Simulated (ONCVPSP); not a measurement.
## Pseudopotential generation for chromium (Cr): ONCV, PBE, scalar-relativistic.

ONCVPSP 4.0.1 was run on this input:

```
# ATOM AND REFERENCE CONFIGURATION
# atsym  z   nc   nv     iexc    psfile
  Cr 24.00    3    5        4      upf
#
#   n    l    f
    1    0    2.00
    2    0    2.00
    2    1    6.00
    3    0    2.00
    3    1    6.00
    3    2    5.00
    4    0    0.50
    4    1    0.50
#
# PSEUDOPOTENTIAL AND OPTIMIZATION
# lmax
    2
#
#   l,   rc,      ep,       ncon, nbas, qcut
    0    1.30    0.00    4    8    9.20
    1    1.40    0.00    3    8   10.80
    2    1.95    0.00    4    9    8.00
#
# LOCAL POTENTIAL
# lloc, lpopt,  rc(5),   dvloc0
    4    5    1.05    6.00
#
# VANDERBILT-KLEINMAN-BYLANDER PROJECTORs
# l, nproj, debl
    0    2    2.40
    1    2    2.10
    2    3    2.30
#
# MODEL CORE CHARGE
# icmod, fcfact, rcfact
    2    0.45    1.00
#
# LOG DERIVATIVE ANALYSIS
# epsh1, epsh2, depsh
   -4.00    5.00    0.02
#
# OUTPUT GRID
# rlmax, drl
    6.00    0.01
#
# TEST CONFIGURATIONS
# ncnf
    4
# nvcnf
#   n    l    f
    5
    3    0    2.00
    3    1    6.00
    3    2    5.00
    4    0    1.00
    4    1    0.00
#
    5
    3    0    2.00
    3    1    6.00
    3    2    5.00
    4    0    0.00
    4    1    0.00
#
    5
    3    0    2.00
    3    1    6.00
    3    2    4.00
    4    0    0.00
    4    1    0.00
#
    5
    3    0    2.00
    3    1    6.00
    3    2    5.50
    4    0    0.50
    4    1    0.00
#
```

Command:

```bash
oncvpsp.x < Cr.dat > Cr.out
```

Output (shortened: citation, most of the input echo, consistency checks and plot data are left out):

```
ONCVPSP  (Optimized Norm-Conservinng Vanderbilt PSeudopotential)
scalar-relativistic version 4.0.1

#   n    l    f        energy (Ha)
    1    0    2.00    -2.1614832E+02
    2    0    2.00    -2.4541562E+01
    2    1    6.00    -2.0629870E+01
    3    0    2.00    -2.7457760E+00
    3    1    6.00    -1.6969816E+00
    3    2    5.00    -1.3313068E-01
    4    0    0.50    -1.6576767E-01
    4    1    0.50    -5.0940996E-02

Reference configufation results
  iterations    32
  all-electron total energy (Ha)   -1.05047157D+03

Begin loop to  construct optimized pseudo wave functions
and semi-local pseudopoentials for all angular momenta

Calculating optimized projector #   1

 for l=   0

    Fraction of norm inside rc  0.878773
    Optimizing pswf for qcut=   9.20 a_B^-1,  ecut=  42.33 Ha
    Residual kinetic energy error=  5.84D-06 Ha

    Energy error per electron        Cutoff
         Ha          eV             Ha
         0.01000     0.27211       23.41
         0.00100     0.02721       30.80
         0.00010     0.00272       36.45
         0.00001     0.00027       41.06

Calculating optimized projector #   2

 for l=   0

    Fraction of norm inside rc  0.028796
    Optimizing pswf for qcut=   9.20 a_B^-1,  ecut=  42.33 Ha
    Residual kinetic energy error=  1.83D-06 Ha

    Energy error per electron        Cutoff
         Ha          eV             Ha
         0.01000     0.27211       12.19
         0.00100     0.02721       25.00
         0.00010     0.00272       32.66
         0.00001     0.00027       38.48

Calculating optimized projector #   1

 for l=   1

    Fraction of norm inside rc  0.869112
    Optimizing pswf for qcut=  10.80 a_B^-1,  ecut=  58.36 Ha
    Residual kinetic energy error=  4.14D-09 Ha

    Energy error per electron        Cutoff
         Ha          eV             Ha
         0.01000     0.27211       20.82
         0.00100     0.02721       27.35
         0.00010     0.00272       33.18
         0.00001     0.00027       38.10

Calculating optimized projector #   2

 for l=   1

    Fraction of norm inside rc  0.012943
    Optimizing pswf for qcut=  10.80 a_B^-1,  ecut=  58.36 Ha
    Residual kinetic energy error=  3.54D-10 Ha

    Energy error per electron        Cutoff
         Ha          eV             Ha
         0.01000     0.27211       10.69
         0.00100     0.02721       18.01
         0.00010     0.00272       24.70
         0.00001     0.00027       30.46

   Wellstate for l =  2  n =  5
     eigenvalue =   2.1669
     asymptotic potential =   2.6669
     half-point radius =  3.5141

   Wellstate for l =  2  n =  6
     eigenvalue =   4.4669
     asymptotic potential =   4.9669
     half-point radius =  3.3336

Calculating optimized projector #   1

 for l=   2

    Fraction of norm inside rc  0.769631
    Optimizing pswf for qcut=   8.01 a_B^-1,  ecut=  32.09 Ha
    Residual kinetic energy error=  5.91D-06 Ha

    Energy error per electron        Cutoff
         Ha          eV             Ha
         0.01000     0.27211       20.78
         0.00100     0.02721       24.83
         0.00010     0.00272       28.22
         0.00001     0.00027       31.35

Calculating optimized projector #   2

 for l=   2

    Fraction of norm inside rc  0.224003
    Optimizing pswf for qcut=   8.01 a_B^-1,  ecut=  32.09 Ha
    Residual kinetic energy error=  7.55D-05 Ha

    Energy error per electron        Cutoff
         Ha          eV             Ha
         0.01000     0.27211       23.58
         0.00100     0.02721       27.99
         0.00010     0.00272       31.64
         0.00001     0.00027       87.01

Calculating optimized projector #   3

 for l=   2

    Fraction of norm inside rc  0.171681
    Optimizing pswf for qcut=   8.01 a_B^-1,  ecut=  32.09 Ha
    Residual kinetic energy error=  8.10D-04 Ha

    Energy error per electron        Cutoff
         Ha          eV             Ha
         0.01000     0.27211       27.22
         0.00100     0.02721       31.69
         0.00010     0.00272       57.39
         0.00001     0.00027      115.50

Construct Vanderbilt / Kleinmman-Bylander projectors

B matrix Hermiticity error, ll=   0
   1   2    1.9193E-04

  Orthonormal projector coefficients  8.3343E+00 -5.5989E-01

B matrix Hermiticity error, ll=   1
   1   2    6.8446E-05

  Orthonormal projector coefficients -2.2374E+00  3.6383E-01

B matrix Hermiticity error, ll=   2
   1   2   -1.3634E-04
   1   3    1.5610E-04
   2   3    1.5746E-04

  Orthonormal projector coefficients -6.6543E+00 -3.3167E+00 -9.0943E-01

Model core correction analysis
  based on d2Exc/dn_idn_j

d2excae - all-electron derivatives

   -4.172945D-02   -3.819127D-02   -2.390623D-02   -1.928734D-03
   -6.932239D-04
   -3.819160D-02   -3.616306D-02   -2.383309D-02   -2.402279D-03
   -7.781384D-04
   -2.390674D-02   -2.383337D-02   -2.175932D-02   -1.036420D-02
   -4.902590D-03
   -1.928274D-03   -2.401281D-03   -1.036093D-02   -3.413317D-02
   -2.585881D-02
   -6.931767D-04   -7.779092D-04   -4.897315D-03   -2.585089D-02
   -3.229411D-02

d2excps - pseudofunction derivatives with no core correction

   -4.530182D-02   -4.065243D-02   -2.305379D-02   -2.297347D-03
   -8.078955D-04
   -4.065334D-02   -3.832586D-02   -2.378612D-02   -2.645203D-03
   -8.721603D-04
   -2.305405D-02   -2.378625D-02   -2.337057D-02   -1.011956D-02
   -4.830337D-03
   -2.296844D-03   -2.644241D-03   -1.011629D-02   -3.410773D-02
   -2.585537D-02
   -8.078783D-04   -8.719424D-04   -4.825062D-03   -2.584746D-02
   -3.229493D-02

rms 2nd derivative error    1.169202E-03

amplitude prefactor, scale prefactor
   12.2206    1.1606

d2excps - pseudofunction derivatives with core correction

   -4.019890D-02   -3.809381D-02   -2.312574D-02   -1.939233D-03
   -7.261117D-04
   -3.809398D-02   -3.664604D-02   -2.387134D-02   -2.459006D-03
   -8.174681D-04
   -2.312597D-02   -2.387146D-02   -2.358604D-02   -1.010940D-02
   -4.828160D-03
   -1.938779D-03   -2.458029D-03   -1.010613D-02   -3.408364D-02
   -2.584976D-02
   -7.260648D-04   -8.172439D-04   -4.822885D-03   -2.584185D-02
   -3.229326D-02

rms 2nd derivative error    5.407014E-04

Pseudoatom total energy  -85.036681

Diagnostic tests using Vanderbilt-Kleinman-Bylander pseudopotentials
  1 or more projectors used as specified by nproj input data

   l    rcore       rmatch      e in        delta e   norm test  slope test

   0   1.3020605   1.3415939  -2.7457760  -0.0000050   1.0001564   1.0001583
   0   1.3020605   1.3415939  -0.1657677   0.0000039   1.0000485   1.0000454

   1   1.4073591   1.4500896  -1.6969816   0.0000053   1.0001227   1.0001386
   1   1.4073591   1.4500896  -0.0509410   0.0000019   1.0000777   1.0000542

   2   1.9556623   2.0150404  -0.1331307  -0.0000008   1.0000631   1.0000655
   2   1.9556623   2.0150404   2.1668693   0.0000277   1.0001320   1.0001320
   2   1.9556623   2.0150404   4.4668693  -0.0000013   1.0002759   1.0002759

 Testing for bound ghosts
   n   l    E NL Schr. Eq   E Basis Diag.   E Cutoff

   1   0       -2.745781       -2.745763    155.30
   2   0       -0.165764        0.055646    155.30

   2   1       -1.696976       -1.696920    153.19
   3   1       -0.050939        0.237437    153.19

   3   2       -0.133131       -0.130884    144.93

 Testing for highly-localized positive-energy ghosts
       l    <radius>/rc     E Basis Diag.   E Cutoff

Test configuration 0

   n   l     f        eae           eps        diff
   1   0  2.0000 -216.14831709
   2   0  2.0000  -24.54156236
   2   1  6.0000  -20.62986970
   3   0  2.0000   -2.74577603   -2.74578099   -4.96D-06
   3   1  6.0000   -1.69698163   -1.69697636    5.27D-06
   3   2  5.0000   -0.13313068   -0.13313150   -8.17D-07
   4   0  0.5000   -0.16576767   -0.16576380    3.87D-06
   4   1  0.5000   -0.05094100   -0.05093910    1.90D-06

    Total energies and differences
      AE_ref= -1.05047157D+03  AE_tst= -1.05047157D+03  dif=  0.00D+00
      PS_ref= -8.50366810D+01  PS_tst= -8.50366810D+01  dif=  1.28D-13
      PSP excitation error= -1.28D-13

Test configuration 1

   n   l     f        eae           eps        diff
   1   0  2.0000 -216.12151506
   2   0  2.0000  -24.51717551
   2   1  6.0000  -20.60530078
   3   0  2.0000   -2.71913842   -2.71906067    7.77D-05
   3   1  6.0000   -1.67000899   -1.67004877   -3.98D-05
   3   2  5.0000   -0.10706025   -0.10693599    1.24D-04
   4   0  1.0000   -0.14726729   -0.14738419   -1.17D-04

    Total energies and differences
      AE_ref= -1.05047157D+03  AE_tst= -1.05052795D+03  dif= -5.64D-02
      PS_ref= -8.50366810D+01  PS_tst= -8.50930704D+01  dif= -5.64D-02
      PSP excitation error=  1.24D-05

Test configuration 2

   n   l     f        eae           eps        diff
   1   0  2.0000 -216.38041077
   2   0  2.0000  -24.76630002
   2   1  6.0000  -20.85527375
   3   0  2.0000   -2.97610283   -2.97652535   -4.23D-04
   3   1  6.0000   -1.92842173   -1.92848123   -5.95D-05
   3   2  5.0000   -0.36288425   -0.36334852   -4.64D-04

    Total energies and differences
      AE_ref= -1.05047157D+03  AE_tst= -1.05027432D+03  dif=  1.97D-01
      PS_ref= -8.50366810D+01  PS_tst= -8.48395534D+01  dif=  1.97D-01
      PSP excitation error=  1.27D-04

Test configuration 3

psatom: WARNING lschvkbb convergence error n,l,iter=   3   1   5
ea(ii),et,emin,emax -6.016607E-02 -6.618267E-02 -6.618267E-02 -6.618267E-02
run_config: WARNING for fully non-local PS atom, stg. 1
 WARNING no output for configuration 4

Test configuration 4

   n   l     f        eae           eps        diff
   1   0  2.0000 -216.07643918
   2   0  2.0000  -24.46456604
   2   1  6.0000  -20.55342358
   3   0  2.0000   -2.67057106   -2.67087142   -3.00D-04
   3   1  6.0000   -1.62322196   -1.62324648   -2.45D-05
   3   2  5.5000   -0.07141086   -0.07146831   -5.74D-05
   4   0  0.5000   -0.13645146   -0.13617725    2.74D-04

    Total energies and differences
      AE_ref= -1.05047157D+03  AE_tst= -1.05050141D+03  dif= -2.98D-02
      PS_ref= -8.50366810D+01  PS_tst= -8.50664206D+01  dif= -2.97D-02
      PSP excitation error= -9.51D-05
```

The run took about 6.3 s on one core of a shared server CPU.
